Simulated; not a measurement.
fac-[Mn(NCS)3(NH3)3]- (C₃H₉MnN₆S₃⁻), 22 atoms. Hardware: 2 threads of AMD EPYC 7R13 on a shared host and a share (18 GiB) of an NVIDIA H100 80GB HBM3.

Correlated methods freeze 29 core orbitals; core or outer-core shells of Mn are correlated, in sets that lack core-valence functions. Single mean-field runs in def2-TZVP are fitted with def2-universal-jkfit.

Task: How many basis functions does each of these runs have, and roughly what does it cost? PBE with 35 % exact exchange/def2-SVP, charge -1 doublet, energy, from earlier orbitals; PBE0-D4/def2-TZVP, charge 0 triplet at the geometry of the charge -1 doublet, energy; RPA@PBE/def2-TZVP, charge -1 quartet, energy, from earlier orbitals; PBE with 15 % exact exchange/def2-SVP, charge -1 doublet, energy, from earlier orbitals; PBE-D4/def2-SVP, charge -1 quartet, energy with a search over starts; PBE with 15 % exact exchange/def2-SVP, charge -1 quartet, energy, from earlier orbitals; PBE with 50 % exact exchange/def2-SVP, charge -1 doublet, energy, from earlier orbitals; MP2/def2-TZVP, charge -1 quartet, energy, from earlier orbitals; ωB97X-V/def2-TZVP, charge -1 quartet, energy, from earlier orbitals; PBE0-D4/def2-TZVP, charge 0 singlet at the geometry of the charge -1 doublet, energy; PBE-D4/def2-SVP, charge -1 quartet, relaxation, 49 steps; PBE with 10 % exact exchange/def2-SVP, charge -1 quartet, energy, from earlier orbitals.

Result: Other jobs shared the machine, so times can vary by a factor of up to 3.

```tsv
run	functions	fitting or Cholesky vectors	wall time	peak host memory (GiB)
PBE with 10 % exact exchange/def2-SVP, charge -1 quartet, energy, from earlier orbitals	256	2592	4 s	0.96
PBE with 15 % exact exchange/def2-SVP, charge -1 quartet, energy, from earlier orbitals	256	2592	4.2 s	0.96
PBE0-D4/def2-TZVP, charge 0 singlet at the geometry of the charge -1 doublet, energy	489	1497	6.5 s	1
PBE with 15 % exact exchange/def2-SVP, charge -1 doublet, energy, from earlier orbitals	256	2594	7 s	0.96
MP2/def2-TZVP, charge -1 quartet, energy, from earlier orbitals	489	3309	7 s	1.1
RPA@PBE/def2-TZVP, charge -1 quartet, energy, from earlier orbitals	489	3309	7.5 s	2.6
PBE with 35 % exact exchange/def2-SVP, charge -1 doublet, energy, from earlier orbitals	256	2594	8 s	0.96
ωB97X-V/def2-TZVP, charge -1 quartet, energy, from earlier orbitals	489	1497	9.5 s	1.4
PBE with 50 % exact exchange/def2-SVP, charge -1 doublet, energy, from earlier orbitals	256	2594	10 s	0.96
PBE0-D4/def2-TZVP, charge 0 triplet at the geometry of the charge -1 doublet, energy	489	1497	12 s	1.2
PBE-D4/def2-SVP, charge -1 quartet, energy with a search over starts	256	3070	18 s	1
PBE-D4/def2-SVP, charge -1 quartet, relaxation, 49 steps	256	3070	3.1 min	0.97
```
